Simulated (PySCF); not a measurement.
Frontier orbitals and the lowest excitations

Species: C4H6F4Si.
Cartesian coordinates in Å at the GFN2-xTB level; atoms count from 1:
```
atom  x, y, z in Å
C1    -2.5043   -0.3977    0.7700
Si2   -1.5314    0.4556   -0.6136
C3     0.2661   -0.1731   -0.4698
F4     0.3943   -1.4927   -0.6881
C5     1.3484    0.5366   -0.1743
C6     2.7242   -0.0457   -0.0643
F7     3.1394   -0.6386   -1.1960
F8     3.6336    0.9014    0.2201
F9     2.8272   -0.9690    0.9079
H10   -2.4352   -1.4798    0.6856
H11   -2.1278   -0.1197    1.7518
H12   -3.5560   -0.1300    0.7306
H13   -1.4663    1.9098   -0.4603
H14   -1.9943    0.0569   -1.9433
H15    1.2778    1.5942    0.0047
```

Level of theory: TDDFT CAM-B3LYP/def2-SVPD, vertical, gas phase, core orbitals frozen in the response (PySCF).

Kohn–Sham orbitals with the atoms that hold most of them (Löwdin shares over 4%, at most four atoms; ? is withheld):

```tsv
orbital	ε (eV)	atoms
HOMO-3	-11.66	Si2 35%, H13 22%, H14 21%, C1 10%
HOMO-2	-11.42	C1 28%, Si2 27%, H13 10%, H14 8%
HOMO-1	-11.06	C3 24%, Si2 19%, F4 16%, C1 14%
HOMO	-9.77	?
LUMO	?	?
LUMO+1	0.94	Si2 30%, C1 12%, C5 8%, C3 8%
LUMO+2	1.21	Si2 25%, C1 14%, H13 12%, H14 9%
```

(1) Give the leading atoms of the LUMO.

(2) Give the leading atoms of the HOMO.

(3) What is the LUMO energy, and the HOMO–LUMO gap?

Answers

(1) C3 (bonded to C, F and Si) 29%; C5 (bonded to 2 C and H) 27%; Si2 (bonded to 2 C and 2 H) 10%; F4 (bonded to C) 7%. By element: carbon 57% or more, silicon 10%, fluorine 7% or more.

(2) C5 (bonded to 2 C and H) 37%; C3 (bonded to C, F and Si) 28%; F4 (bonded to C) 12%. By element: carbon 65% or more, fluorine 12% or more.

(3) ε(LUMO) = -0.05 eV; the gap is 9.72 eV (0.3573 hartree).

Problem. The HOMO–LUMO gap is 9.72 eV. Where does the response calculation put the lowest singlet, and from which orbitals?

Solution. S1 is at 6.93 eV (f = 0.503), 2.79 eV below the gap, made of HOMO→LUMO (95%). Without the coupling terms of the response equations the lowest excitation would equal the gap.

Problem. Give energy, strength and leading configuration of S1 and S2, and follow the Löwdin shares of the leading atoms from the occupied to the empty orbital.

Solution. 
- S1 (6.93 eV, f 0.503), HOMO→LUMO (95%): C5 37% → 27%, C3 28% → 29%
- S2 (7.00 eV, f 0.0087), HOMO-1→LUMO (83%): C3 24% → 29%, Si2 19% → 10%, C5 at most 15% → 27%

The run took 1.7 min wall (with the writing of density and orbital grids) on one thread of an Arm Neoverse V1 (shared host), and the process peaked at 1.1 GiB of memory.

One conformer stands for the species.
